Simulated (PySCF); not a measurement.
## A survey of ²⁹Si NMR shifts

No relativistic terms, averaged over atoms made equivalent by symmetry, fast rotation or ring inversion, a single conformation, no solvent. Shielding tensors at PBE0/pcSseg-1 (GIAO); GFN2-xTB geometry; PySCF 2.14.

Shieldings were converted by a linear fit to measured shifts: ²⁹Si: δ = 279.94 − 0.822σ (rms 8.9 ppm, 72 shifts, 25.8 ppm with the 6 outliers that the fit left out vs TMS, solution or neat liquid). Occasional misses reach two or three times the rms, and more in compound classes unlike the fitted ones.

Question: Give the ²⁹Si shifts of `CCO[SiH2]O[Si@@H]([SiH3])P`, `CCC[Si@H](N)[SiH](F)F`, `S[SiH2]N1CCCC1`, `CO[SiH2]O[Si@H](P)C[SiH3]`, `CCS[C@@H]1C[Si@H]1C`, `CSCOC(=S)O[SiH3]`, `CN[SiH2][C@@H]([SiH3])C(F)F`, `O[SiH2]C([SiH3])[SiH3]`, `C/C=C\[Si@@H](NC)C(Cl)(Cl)Cl`.

Answer: 
| compound | environment | δ (ppm) |
| --- | --- | --- |
| [CH3:1][CH2:2][O:3][SiH2:4][O:5][Si@@H:6]([SiH3:7])[PH2:8] | Si6: silicon bonded to O, P, Si, H | -9.5 |
| [CH3:1][CH2:2][O:3][SiH2:4][O:5][Si@@H:6]([SiH3:7])[PH2:8] | Si4: silicon bonded to 2 O, 2 H | -37.5 |
| [CH3:1][CH2:2][O:3][SiH2:4][O:5][Si@@H:6]([SiH3:7])[PH2:8] | Si7: silicon bonded to Si, 3 H | -97.5 |
| [CH3:1][CH2:2][CH2:3][Si@H:4]([NH2:5])[SiH:6]([F:7])[F:8] | Si6: silicon bonded to 2 F, Si, H | 5.1 |
| [CH3:1][CH2:2][CH2:3][Si@H:4]([NH2:5])[SiH:6]([F:7])[F:8] | Si4: silicon bonded to C, N, Si, H | -35.4 |
| S[SiH2]N1CCCC1 | silicon bonded to N, S, 2 H | -31.4 |
| [CH3:1][O:2][SiH2:3][O:4][Si@H:5]([PH2:6])[CH2:7][SiH3:8] | Si5: silicon bonded to C, O, P, H | -6.7 |
| [CH3:1][O:2][SiH2:3][O:4][Si@H:5]([PH2:6])[CH2:7][SiH3:8] | Si3: silicon bonded to 2 O, 2 H | -40.3 |
| [CH3:1][O:2][SiH2:3][O:4][Si@H:5]([PH2:6])[CH2:7][SiH3:8] | Si8: silicon bonded to C, 3 H | -70.0 |
| CCS[C@@H]1C[Si@H]1C | silicon bonded to 3 C, H, in a 3-membered ring | -106.7 |
| CSCOC(=S)O[SiH3] | silicon bonded to O, 3 H | -37.8 |
| [CH3:1][NH:2][SiH2:3][C@@H:4]([SiH3:5])[CH:6]([F:7])[F:8] | Si3: silicon bonded to C, N, 2 H | -37.6 |
| [CH3:1][NH:2][SiH2:3][C@@H:4]([SiH3:5])[CH:6]([F:7])[F:8] | Si5: silicon bonded to C, 3 H | -69.0 |
| [OH:1][SiH2:2][CH:3]([SiH3:4])[SiH3:5] | Si2: silicon bonded to C, O, 2 H | -20.9 |
| [OH:1][SiH2:2][CH:3]([SiH3:4])[SiH3:5] | Si4/5: silicon bonded to C, 3 H (×2) | -69.0 |
| C/C=C\[Si@@H](NC)C(Cl)(Cl)Cl | silicon bonded to 2 C, N, H | -26.3 |

Run times: 9 timed runs behind this (PBE0/pcSseg-1 NMR shielding; inputs of 15 to 21 atoms) took 37 to 78 s of wall time each (median 51 s), on one thread of various Arm Neoverse and Intel Xeon processors. The hosts were shared, so the times are rough.
